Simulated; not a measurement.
Values are calculated unless marked as measured or tabulated.
Ionisation ladder of lutetium, from Lu XXIII to Lu XLIV. Each ion is in the ground configuration listed by NIST, and IE = E(next ion) - E(this ion). Level of theory: non-relativistic Kohn-Sham, TPSS, spin-polarised, spherical densities, point nucleus; open shells are filled with parallel spins first (spin-orbit coupling, left out, can overturn this in heavy ions); meta-GGA in the generalised Kohn-Sham scheme; relativity is left out, which matters for an element this heavy (a radial shooting solver on a logarithmic mesh with Libxc functionals).

| species | configuration | E (hartree) | IE, Delta-SCF (eV) | <r> HOMO (bohr) | IE, NIST (eV) | kind | error (eV) |
|---|---|---|---|---|---|---|---|
| Lu XXIII | [Kr] 4d10 4f3 | -13660.7420 | 630.47 | 0.488 | 630 | theory | +0.5 |
| Lu XXIV | [Kr] 4d10 4f2 | -13637.5728 | 675.27 | 0.480 | 670 | theory | +5.3 |
| Lu XXV | [Kr] 4d10 4f1 | -13612.7570 | 721.06 | 0.473 | 713 | theory | +8.1 |
| Lu XXVI | [Kr] 4d10 | -13586.2584 | 948.92 | 0.483 | 941 | theory | +7.9 |
| Lu XXVII | [Kr] 4d9 | -13551.3863 | 994.17 | 0.479 | 985 | theory | +9.2 |
| Lu XXVIII | [Kr] 4d8 | -13514.8512 | 1039.9 | 0.475 | 1032 | theory | +7.9 |
| Lu XXIX | [Kr] 4d7 | -13476.6370 | 1085.9 | 0.471 | 1081 | theory | +4.9 |
| Lu XXX | [Kr] 4d6 | -13436.7295 | 1132.3 | 0.467 | 1130 | theory | +2.3 |
| Lu XXXI | [Kr] 4d5 | -13395.1169 | 1192.5 | 0.462 | 1178 | theory | +14.5 |
| Lu XXXII | [Kr] 4d4 | -13351.2937 | 1240.9 | 0.458 | 1242 | theory | -1.1 |
| Lu XXXIII | [Kr] 4d3 | -13305.6897 | 1289.8 | 0.455 | 1292 | theory | -2.2 |
| Lu XXXIV | [Kr] 4d2 | -13258.2896 | 1339.1 | 0.451 | 1345 | theory | -5.9 |
| Lu XXXV | [Kr] 4d1 | -13209.0802 | 1388.6 | 0.448 | 1395 | theory | -6.4 |
| Lu XXXVI | [Kr] | -13158.0505 | 1579.3 | 0.454 | 1591 | theory | -11.7 |
| Lu XXXVII | [Ar] 3d10 4s2 4p5 | -13100.0140 | 1627.2 | 0.452 | 1641 | theory | -13.8 |
| Lu XXXVIII | [Ar] 3d10 4s2 4p4 | -13040.2140 | 1674.4 | 0.449 | 1696 | theory | -21.6 |
| Lu XXXIX | [Ar] 3d10 4s2 4p3 | -12978.6806 | 1737.9 | 0.446 | 1747 | theory | -9.1 |
| Lu XL | [Ar] 3d10 4s2 4p2 | -12914.8133 | 1787.2 | 0.443 | 1875 | theory | -87.8 |
| Lu XLI | [Ar] 3d10 4s2 4p1 | -12849.1361 | 1835.5 | 0.441 | 1933 | theory | -97.5 |
| Lu XLII | [Ar] 3d10 4s2 | -12781.6811 | 1961.1 | 0.442 | 2067 | theory | -105.9 |
| Lu XLIII | [Ar] 3d10 4s1 | -12709.6134 | 2015.4 | 0.440 | 2126 | semi-emp. | -110.1 |
| Lu XLIV | [Ar] 3d10 | -12635.5503 | 3607.6 | 0.188 | 3590 | theory | +17.6 |

Reference values: NIST Atomic Spectra Database (exp. = measured, semi-emp. = semi-empirical, theory = theoretical value adopted there). Errors are taken from the NIST values before rounding. The ionisation energy per charge of the ion left behind rises most, in proportion, at Lu XLIV ([Ar] 3d10), from 46.869 to 81.991 eV. Relativity is left out here, which matters for elements this heavy. Open shells are spherical and high-spin; term and fine-structure splittings are not resolved.

Timing: 23 timed runs behind this took 0.1 to 0.15 s of wall time each (median 0.13 s), on one thread (processor not recorded).
